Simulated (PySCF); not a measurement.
Isomers C₅H₁₄OSi₃:

A. SMILES [C@@H]12[SiH2]C[C@@H](C)[C@@H]1[SiH2]O[SiH2]2
B. SMILES CCOC1=C[SiH2]C1([SiH3])[SiH3]
C. `COCC1=C[SiH2]C1([SiH3])[SiH3]`

Spectrum 1. 13C{1H} NMR (computed): δ 179.3 (C), 84.3 (CH), 66.3 (CH2), 16.8 (CH3), 13.0 (C).

Spectrum 2. 13C{1H} NMR (computed): δ 177.4 (C), 125.6 (CH), 77.6 (CH2), 59.8 (CH3), 12.1 (C).

Spectrum 3. 13C{1H} NMR (computed): δ 43.2 (CH), 41.3 (CH), 25.9 (CH3), 24.1 (CH2), 12.2 (CH).

Computed data (PySCF): NMR shieldings at PBE0/pcSseg-1/GIAO, GFN2-xTB geometry. One averaged value for each set of equivalent atoms, no solvent, one computed conformer, no relativistic terms.

References, each an isolated molecule treated in the same way: 13C (σ = 186.93 ppm) vs TMS. Shifts are as computed. Against solution values, carbons near 30 ppm lie about +3 ppm off and those near 130 ppm about +5 ppm. Of 1211 compounds with measured shifts, 218 miss one by over three times the rms of a fit or turn the order of signals round; such compounds aren't used in these exercises.

Question: Which spectrum belongs to which compound?

Answer: 1–B, 2–C, 3–A.

- Spectrum 1 (B): 5 13C signals; δC 179.3 is an alkene carbon bearing oxygen; δC 84.3 is a β carbon of an enol-ether or enamine type C=C.
- Spectrum 2 (C): 5 13C signals; δC 125.6 is an alkene CH; δC 77.6 is an allylic sp3 CH2 bonded to O.
- Spectrum 3 (A): 5 13C signals; δC 41.3 is an sp3 CH in a ring; δC 25.9 is a methyl carbon.

Timing: 3 timed runs behind this (PBE0/pcSseg-1 NMR shielding; inputs of 23 atoms) took 74 s to 3.2 min of wall time each, on one thread of various Arm Neoverse and Intel Xeon processors. The hosts were shared with other jobs, which can slow a run.
